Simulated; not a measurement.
A nudged elastic band was laid between two geometries of BrH + CH4AlCl (9 atoms, charge 0, multiplicity 1).

Computed with an electronic-structure code, RHF/def2-SVP.

```yaml
movable_images: 9
climbing_image: yes
spring: 5.0 eV/Å²
optimiser: quadratic models (default)
start_path: through a guess of the saddle point
force_threshold: 0.03 eV/Å
iteration_limit: 60
end_points: relaxed
```

First end point:

```xyz
9
Properties=species:S:1:pos:R:3
Al 0.064 -0.330 -0.001
H 0.005 -0.834 1.488
C 1.704 -0.050 -1.027
H 2.004 -0.981 -1.523
H 1.575 0.700 -1.812
H 2.538 0.259 -0.391
Cl -1.802 -0.287 -1.023
Br 0.044 2.681 1.161
H -0.742 2.346 2.282
```

Last end point:

```xyz
9
Properties=species:S:1:pos:R:3
Al -0.077 0.922 -0.613
H -0.271 -0.467 2.216
C 1.666 0.130 -0.941
H 1.656 -0.949 -0.769
H 1.962 0.292 -1.983
H 2.439 0.577 -0.311
Cl -1.851 -0.165 -0.933
Br -0.303 3.072 0.046
H 0.169 0.093 2.442
```

**Question.** What changes between the two ends?

**Answer.** Bonds broken: Al1–H2, Br8–H9. Bonds formed: Al1–Br8, H2–H9. BrH + CH4AlCl becomes CH3AlBrCl + H2.

**Question.** Give the energies along the band, and the barrier.

**Answer.** The forces met the threshold. The highest image is number 4 of 0 to 10, 0.67 eV above the first end and 1.91 eV above the last; the last end lies 1.24 eV below the first. A vibrational analysis at the climbing image gives one clearly imaginary mode, 1265i cm⁻¹: a first-order saddle point. The orbitals stay closed-shell, which can raise the energy where a bond breaks towards radicals; this wasn't checked here.

```
image  path coordinate (Å)  energy (eV)  Al1–H2 (Å)  Br8–H9 (Å)  Al1–Br8 (Å)
    0                 0.00         0.00        1.57        1.41         3.23
    1                 0.54         0.00        1.57        1.41         3.22
    2                 1.08         0.07        1.58        1.41         3.14
    3                 1.62         0.28        1.58        1.43         2.98
    4                 2.16         0.67        1.66        1.60         2.66
    5                 2.58        -0.13        1.83        1.99         2.47
    6                 2.99        -0.88        2.07        2.37         2.33
    7                 3.41        -1.14        2.31        2.77         2.28
    8                 3.82        -1.22        2.61        3.14         2.27
    9                 4.24        -1.24        2.95        3.51         2.26
   10                 4.65        -1.24        3.16        3.85         2.26
```

**Question.** What is the geometry of the highest image?

**Answer.** 
```xyz
9
Properties=species:S:1:pos:R:3:forces:R:3
Al -0.036 0.180 -0.027 -0.01 -0.01 -0.02
H -0.092 -0.094 1.611 0.01 0.00 0.02
C 1.677 0.020 -0.932 0.00 0.02 -0.01
H 1.875 -1.019 -1.211 0.00 -0.01 0.00
H 1.682 0.612 -1.851 0.00 0.00 0.00
H 2.505 0.364 -0.307 0.00 0.00 0.01
Cl -1.898 -0.241 -0.927 0.00 0.00 0.00
Br -0.178 2.583 1.100 0.00 0.02 0.00
H -0.146 1.098 1.697 -0.01 -0.02 0.01
```

**Question.** What are the harmonic wavenumbers there?

**Answer.** 1265i, 87, 96, 126, 185, 284, 467, 504, 698, 737, 760, 1053, 1132, 1346, 1370, 1544, 1546, 1834, 3161, 3249, 3260 cm⁻¹.

The run took 2.5 min on 2 threads of Arm Neoverse V1, with other jobs on the host, peak memory 0.24 GiB.
